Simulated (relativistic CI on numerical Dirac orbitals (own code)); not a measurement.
# Line list: Forbidden lines, Rg LXXXII

These numbers are calculated, not measured: Dirac-Coulomb-Breit CI, separate exchange-only KLI orbitals for each configuration, a model potential for QED, unscaled Slater integrals (own radial code, finite nucleus).

CI space (outside the closed core [Ar]): 3d10 4s2, 3d10 4s 4p, 3d10 4p2, 3d10 4s 4d, 3d10 4s 4f, 3d10 4d2, 3d10 4f2, 3d10 4p 4d, 3d10 4p 4f, 3d10 4d 4f, 3d10 4s 5s, 3d10 4s 5p, 3d10 4s 5d, 3d10 4s 5f, 3d10 4s 5g, 3d10 4s 6s, 3d9 4s2 4p, 3d10 4s 6p, 3d10 4s 6d, 3d10 4s 6f, 3d9 4s2 4d, 3d10 4s 7s, 3d9 4s2 4f, 3d9 4s2 5s, 3d9 4s2 5p, 3d9 4s2 5d. Double excitations out of closed p, d and f shells are left out; levels of such configurations are missing from the list, as are those of other unlisted configurations, and high levels can miss mixing partners. These lack a partner that the ground configuration has and come out too high: 3d9 4s2 4p, 3d9 4s2 4d, 3d9 4s2 4f, 3d9 4s2 5s, 3d9 4s2 5p.

```csv
λ vac (nm),Lower,Upper,Type,A (s⁻¹),log gf
0.21115,3d10 4s2 1S_0 [1],3d9 4s2 4d 3D_2 [159],E2,1.49e+11,-3.30
0.21524,3d10 4s2 1S_0 [1],3d9 4s2 4f 1D°_2 [151],M2,6.41e+10,-3.65
0.22864,3d10 4s2 1S_0 [1],3d9 4s2 4d 1D_2 [136],E2,5.38e+11,-2.68
0.28797,3d10 4s 4p 3P°_2 [5],3d9 4s2 4p 3D°_2 [134],E2,7.48e+10,-3.33
0.28809,3d10 4s 4d 3D_3 [11],3d9 4s2 4d 3F_3 [160],E2,6.41e+10,-3.25
0.28815,3d10 4s 4f 3F°_2 [17],3d9 4s2 4f 3G°_3 [163],E2,4.31e+10,-3.43
0.28823,3d10 4s 4f 3F°_4 [19],3d9 4s2 4f 3G°_4 [168],E2,5.84e+10,-3.18
0.28830,3d10 4s 4d 3D_3 [11],3d9 4s2 4d 3D_2 [159],E2,8.52e+10,-3.27
0.28831,3d10 4s 4p 3P°_2 [5],3d9 4s2 4p 3F°_3 [130],E2,4.30e+10,-3.43
0.28836,3d10 4s 4f 3F°_3 [18],3d9 4s2 4f 3G°_3 [163],E2,6.32e+10,-3.26
0.28837,3d10 4s 4f 3F°_4 [19],3d9 4s2 4f 3F°_3 [167],E2,7.96e+10,-3.16
0.28878,3d10 4s 4p 3P°_0 [2],3d9 4s2 4p 3F°_2 [105],E2,4.24e+10,-3.58
0.28879,3d10 4s 4f 3F°_4 [19],3d9 4s2 4f 3H°_5 [166],E2,3.24e+10,-3.35
0.28883,3d10 4s 4d 3D_3 [11],3d9 4s2 4d 3P_1 [157],E2,9.87e+10,-3.43
0.28885,3d10 4s 4f 1F°_3 [20],3d9 4s2 4f 3G°_4 [168],E2,4.74e+10,-3.27
0.28895,3d10 4s 4f 3F°_3 [18],3d9 4s2 4f 3F°_2 [162],E2,8.22e+10,-3.29
0.28909,3d10 4s 4f 3F°_2 [17],3d9 4s2 4f 3H°_4 [161],E2,6.81e+10,-3.11
0.28910,3d10 4s 4f 3F°_4 [19],3d9 4s2 4f 3P°_2 [165],E2,9.42e+10,-3.23
0.28931,3d10 4s 4f 3F°_3 [18],3d9 4s2 4f 3H°_4 [161],E2,3.57e+10,-3.39
0.28942,3d10 4s 4f 1F°_3 [20],3d9 4s2 4f 3H°_5 [166],E2,7.07e+10,-3.01
0.28957,3d10 4s 4d 1D_2 [12],3d9 4s2 4d 3G_4 [158],E2,6.95e+10,-3.10
0.28981,3d10 4s 4p 3P°_1 [3],3d9 4s2 4p 3F°_2 [105],E2,6.32e+10,-3.40
0.28990,3d10 4s 4p 1P°_1 [6],3d9 4s2 4p 3D°_2 [134],E2,3.21e+10,-3.69
0.29024,3d10 4s 4p 1P°_1 [6],3d9 4s2 4p 3F°_3 [130],E2,6.30e+10,-3.25
0.32168,3d10 4s 4p 3P°_2 [5],3d9 4s2 4p 3D°_3 [114],E2,5.04e+10,-3.26
0.32189,3d10 4s 4d 3D_3 [11],3d9 4s2 4d 3F_4 [137],E2,5.59e+10,-3.11
0.32212,3d10 4s 4f 3F°_4 [19],3d9 4s2 4f 3G°_5 [154],E2,5.83e+10,-3.00
0.32233,3d10 4s 4f 3F°_4 [19],3d9 4s2 4f 3F°_4 [153],E2,3.79e+10,-3.27
0.32240,3d10 4s 4f 3F°_2 [17],3d9 4s2 4f 3F°_3 [148],E2,4.98e+10,-3.27
0.32244,3d10 4s 4p 3P°_2 [5],3d9 4s2 4p 3F°_4 [111],E2,8.31e+10,-2.93
0.32259,3d10 4s 4f 3F°_3 [18],3d9 4s2 4f 3G°_4 [149],E2,5.45e+10,-3.12
0.32270,3d10 4s 4p 3P°_0 [2],3d9 4s2 4p 3P°_2 [95],E2,5.14e+10,-3.40
0.32278,3d10 4s 4f 1F°_3 [20],3d9 4s2 4f 3D°_3 [155],E2,6.01e+10,-3.18
0.32280,3d10 4s 4d 3D_3 [11],3d9 4s2 4d 3G_5 [133],E2,8.47e+10,-2.84
0.32281,3d10 4s 4f 3F°_2 [17],3d9 4s2 4f 3D°_2 [147],E2,6.59e+10,-3.29
0.32311,3d10 4s 4f 1F°_3 [20],3d9 4s2 4f 3F°_4 [153],E2,4.41e+10,-3.21
0.32317,3d10 4s 4d 1D_2 [12],3d9 4s2 4d 1D_2 [136],E2,6.48e+10,-3.29
0.32330,3d10 4s 4f 3F°_4 [19],3d9 4s2 4f 3H°_6 [150],E2,8.12e+10,-2.78
0.32338,3d10 4s 4d 1D_2 [12],3d9 4s2 4d 3D_3 [135],E2,4.83e+10,-3.28
0.32349,3d10 4s 4f 3F°_3 [18],3d9 4s2 4f 3H°_5 [145],E2,8.00e+10,-2.86
0.32378,3d10 4s 4f 1F°_3 [20],3d9 4s2 4f 1D°_2 [151],E2,7.07e+10,-3.26
0.32391,3d10 4s 4p 3P°_1 [3],3d9 4s2 4p 3F°_3 [96],E2,8.49e+10,-3.03
0.32399,3d10 4s 4p 3P°_1 [3],3d9 4s2 4p 3P°_2 [95],E2,3.15e+10,-3.61
0.32408,3d10 4s 4p 1P°_1 [6],3d9 4s2 4p 3D°_3 [114],E2,3.25e+10,-3.45
0.32452,3d10 4s 4p 1P°_1 [6],3d9 4s2 4p 1D°_2 [112],E2,5.72e+10,-3.35
```

Terms are leading LS components. Brackets give the number of a level in order of energy, since labels repeat. The list gives strong lines, with weight on those to low levels, among the lowest 190 of 202 levels, so that lines to higher ones, which can be the strongest, are missing. Levels whose partners in the same complex of configurations lie outside the list can be far off, and so can their lines. Rates are taken at the computed energies, electric ones in the length gauge.

At this charge energies of transitions that change n are usually good to better than 1 %, and those within a shell (Δn = 0) to a few per cent.

LS names give the leading component of a level, which can be under half, so a name can repeat, a term be missing and a line seem to break the LS rules.

Run time: the calculation behind this took 1.5 s (wall time) on one thread of Intel Xeon 6975P-C (Granite Rapids). The host was shared with other jobs, which can slow a run.
